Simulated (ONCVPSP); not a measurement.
thorium (Th): ONCV pseudisation with LDA (Perdew-Wang 92), scalar-relativistic reference atom.

thorium, optimised norm-conserving Vanderbilt (ONCV), made with ONCVPSP 4.0.1 (LDA (Perdew-Wang 92), scalar-relativistic). Core [Xe] 4f14 5d10, reference 6s2 6p6 6d2 7s1.5 (charge +0.5). Waves: 6s+7s: rc 2.35 bohr, ncon 4, nbas 7, qcut 4.5 1/bohr, 2 projectors; 6p: rc 2.00 bohr, ncon 4, nbas 8, qcut 4.8 1/bohr, 2 projectors, debl 1.4 Ha; 6d: rc 3.15 bohr, ncon 5, nbas 8, qcut 3.5 1/bohr, 3 projectors, debl 0.5 Ha; f scattering state at 0.43 Ha: rc 2.90 bohr, ncon 4, nbas 8, qcut 3.8 1/bohr, 2 projectors, debl 0.8 Ha. Local part: polynomial inside 1.30 bohr (lpopt 5, dvloc0 0 Ha). Core correction: Teter function, parameters optimised by the program.

In the f channel the program set the typed energies aside and used -0.253, 0.547 Ha.

All-electron outer shells of the reference configuration (LDA (PZ), scalar-relativistic, ld1.x):

```csv
shell,level (eV),outermost node (bohr),outermost maximum (bohr)
6s,-49.08,0.81,1.40
6p,-26.38,0.92,1.67
7s,-7.07,1.81,3.45
6d,-5.93,1.12,2.43
```

Estimate the cutoffs (Ha) at which the residual kinetic energy of the hardest occupied pseudo-wave falls to 1 and 0.1 mHa per electron.

11 Ha and 41 Ha. The cutoffs count occupied waves only; projector 2 of the f channel, the hardest unoccupied one, needs 33 Ha at the loose tolerance.

What does a ghost test show?

Ghosts flagged at negative energy: s at -136.7 eV; GHOST(+) flagged for p at 9.6 eV, f at 22.7 eV, d at 92.7 eV. A true bound ghost makes a file unfit for plane-wave use.

Which valence shell sets the plane-wave cutoff?

6p: 11 Ha for 1 mHa per electron, against 8 Ha for 6s.

Tests: 6s2 6p6 6d2 7s2; 6s2 6p6 6d2 7s1; 6s2 6p6 6d2 7s0; 6s2 6p6 6d2 7s1 7p1. Which has the largest error in its energy relative to the reference configuration, and how large is it?

6s2 6p6 6d2 7s0, with -10 meV (all-electron minus pseudo) on +16.66 eV.

The ONCVPSP run behind this took 6.6 s (wall time) on one thread (processor not recorded).
